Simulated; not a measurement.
All-electron atom: Ts in [Rn] 5f14 6d9 7s2 7p5 7d1 (a chosen configuration; the ground configuration is not known). Calculated with a radial shooting solver on a logarithmic mesh with Libxc functionals: Dirac Kohn-Sham, LDA (Slater exchange, Perdew-Wang correlation), spin-unpolarised, spherical densities, point nucleus; open shells fill j = l - 1/2 first. Some entries of the table are withheld. Estimate them.

| orbital | occ. | eigenvalue (eV) | r(max) (bohr) |
|---|---|---|---|
| 1s1/2 | 2 | -218972.9 | 0.004497 |
| 2s1/2 | 2 | -45590.76 | 0.03122 |
| 2p1/2 | 2 | -44158.09 | 0.01966 |
| 2p3/2 | 4 | -29992.24 | 0.03282 |
| 3s1/2 | 2 | -12343.07 | 0.09112 |
| 3p1/2 | 2 | -11725.13 | 0.08273 |
| 3p3/2 | 4 | -8266.687 | 0.1081 |
| 3d3/2 | 4 | -7446.869 | 0.08129 |
| 3d5/2 | 6 | -6899.905 | 0.08724 |
| 4s1/2 | 2 | -3619.667 | 0.2026 |
| 4p1/2 | 2 | -3330.218 | 0.1974 |
| 4p3/2 | 4 | -2329.404 | 0.2435 |
| 4d3/2 | 4 | -1926.607 | 0.2294 |
| 4d5/2 | 6 | -1775.859 | 0.2406 |
| 4f5/2 | 6 | -1248.843 | 0.1952 |
| 4f7/2 | 8 | -1203.831 | 0.1999 |
| 5s1/2 | 2 | -997.5810 | 0.4017 |
| 5p1/2 | 2 | -868.5845 | 0.4051 |
| 5p3/2 | 4 | -571.2109 | 0.4899 |
| 5d3/2 | 4 | (1) | 0.5024 |
| 5d5/2 | 6 | (2) | 0.5250 |
| 6s1/2 | 2 | -215.0691 | 0.7805 |
| 6p1/2 | 2 | -166.2616 | 0.8145 |
| 5f5/2 | 6 | (3) | 0.5520 |
| 5f7/2 | 8 | (4) | 0.5636 |
| 6p3/2 | 4 | -96.2774 | 1.001 |
| 6d3/2 | 4 | -40.9067 | (5) |
| 6d5/2 | 5 | -34.4162 | (6) |
| 7s1/2 | 2 | (7) | 1.650 |
| 7p1/2 | 2 | -17.5259 | 1.845 |
| 7p3/2 | 3 | -8.2926 | 2.445 |
| 7d3/2 | 1 | -0.7113 | 4.753 |
| 7d5/2 | 0 | -0.5922 | 5.531 |

Answer. 
(1) 5d3/2 eigenvalue (eV): -397.7667
(2) 5d5/2 eigenvalue (eV): -357.7993
(3) 5f5/2 eigenvalue (eV): -150.0381
(4) 5f7/2 eigenvalue (eV): -140.8824
(5) 6d3/2 r(max) (bohr): 1.143
(6) 6d5/2 r(max) (bohr): 1.206
(7) 7s1/2 eigenvalue (eV): -30.1587

The calculation behind this took 0.37 s (wall time) on one thread (processor not recorded).
